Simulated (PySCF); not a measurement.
Species: RuCp(CO)2(PH2), C7H7O2PRu (singlet state).
Bonds: Ru1–C2, Ru1–C3, Ru1–C4, Ru1–C5, Ru1–C6, Ru1–C12, Ru1–C14, Ru1–P16, C2–C3, C2–C6, C3–C4, C4–C5, C5–C6, C12–O13, C14–O15. Hydrogens: H7 on C2; H8 on C3; H9 on C4; H10 on C5; H11 on C6; H17, H18 on P16.

Method: PySCF, PBE0-D3(BJ)/def2-SVP geometry optimisation, gas phase, def2 core potentials past Kr; density fitting, grid level 1; the optimiser is geomeTRIC in internal coordinates, started from a GFN2-xTB structure with every atom displaced at random (about 0.03 Å).

At the end of the run (lengths in Å): C4–C5 1.436, C4–H9 1.088, Ru1–C14 1.854, Ru1–C2 2.256, C3–H8 1.089, Ru1–P16 2.421, C12–O13 1.147, C3–Ru1–C12 132.9°, C3–Ru1–C14 135.8°, C2–C3–C4 108.5°, C12–Ru1–P16 87.2°, C2–Ru1–C4–C3 -37°, C2–Ru1–C5–C4 -79°, H9–C4–C5–Ru1 -118°, H10–C5–C4–Ru1 118°.

Question: These geometries were met on the way; a selection of coordinates is given. Order them by energy above the end point, lowest first.
A. C4–C5 1.436, C4–H9 1.089, Ru1–C14 1.856, Ru1–C2 2.260, C3–H8 1.088, Ru1–P16 2.422, C12–O13 1.148, C3–Ru1–C12 135.9°, C3–Ru1–C14 133.0°, C2–C3–C4 108.5°, C12–Ru1–P16 88.0°, C2–Ru1–C4–C3 -37°, C2–Ru1–C5–C4 -79°, H9–C4–C5–Ru1 -118°, H10–C5–C4–Ru1 118°
B. C4–C5 1.326, C4–H9 1.196, Ru1–C14 1.950, Ru1–C2 2.171, C3–H8 1.005, Ru1–P16 2.353, C12–O13 1.096, C3–Ru1–C12 140.3°, C3–Ru1–C14 128.6°, C2–C3–C4 102.1°, C12–Ru1–P16 92.2°, C2–Ru1–C4–C3 -41°, C2–Ru1–C5–C4 -78°, H9–C4–C5–Ru1 -133°, H10–C5–C4–Ru1 132°
C. C4–C5 1.444, C4–H9 1.093, Ru1–C14 1.856, Ru1–C2 2.248, C3–H8 1.094, Ru1–P16 2.420, C12–O13 1.151, C3–Ru1–C12 137.1°, C3–Ru1–C14 133.0°, C2–C3–C4 108.5°, C12–Ru1–P16 89.3°, C2–Ru1–C4–C3 -37°, C2–Ru1–C5–C4 -79°, H9–C4–C5–Ru1 -121°, H10–C5–C4–Ru1 120°
D. C4–C5 1.420, C4–H9 1.086, Ru1–C14 1.866, Ru1–C2 2.208, C3–H8 1.089, Ru1–P16 2.412, C12–O13 1.139, C3–Ru1–C12 138.8°, C3–Ru1–C14 130.6°, C2–C3–C4 110.1°, C12–Ru1–P16 91.3°, C2–Ru1–C4–C3 -37°, C2–Ru1–C5–C4 -82°, H9–C4–C5–Ru1 -129°, H10–C5–C4–Ru1 128°
E. C4–C5 1.439, C4–H9 1.079, Ru1–C14 1.854, Ru1–C2 2.226, C3–H8 1.098, Ru1–P16 2.418, C12–O13 1.148, C3–Ru1–C12 138.0°, C3–Ru1–C14 132.3°, C2–C3–C4 107.6°, C12–Ru1–P16 90.4°, C2–Ru1–C4–C3 -37°, C2–Ru1–C5–C4 -79°, H9–C4–C5–Ru1 -125°, H10–C5–C4–Ru1 124°

Answer: A (0.012 eV), C (0.032 eV), E (0.086 eV), D (0.225 eV), B (1.581 eV).

```csv
step,E above end (eV),"rms distance from the end, all atoms (Å)",largest force (eV/Å),rms shift of all bonds from the end (Å)
5,0.012,0.116,0.096,0.002
3,0.032,0.124,0.508,0.005
2,0.086,0.130,0.652,0.009
1,0.225,0.137,1.352,0.016
0,1.581,0.154,9.671,0.055
```

Rows stand in the order of the answer.

Run time: the PBE0-D3(BJ)/def2-SVP geometry optimisation behind this (18 atoms in its input) took 38 min of wall time on one thread of Intel Xeon at 2.5 GHz, with a peak memory of 1.1 GiB. The host was shared with other jobs, which can slow a run.
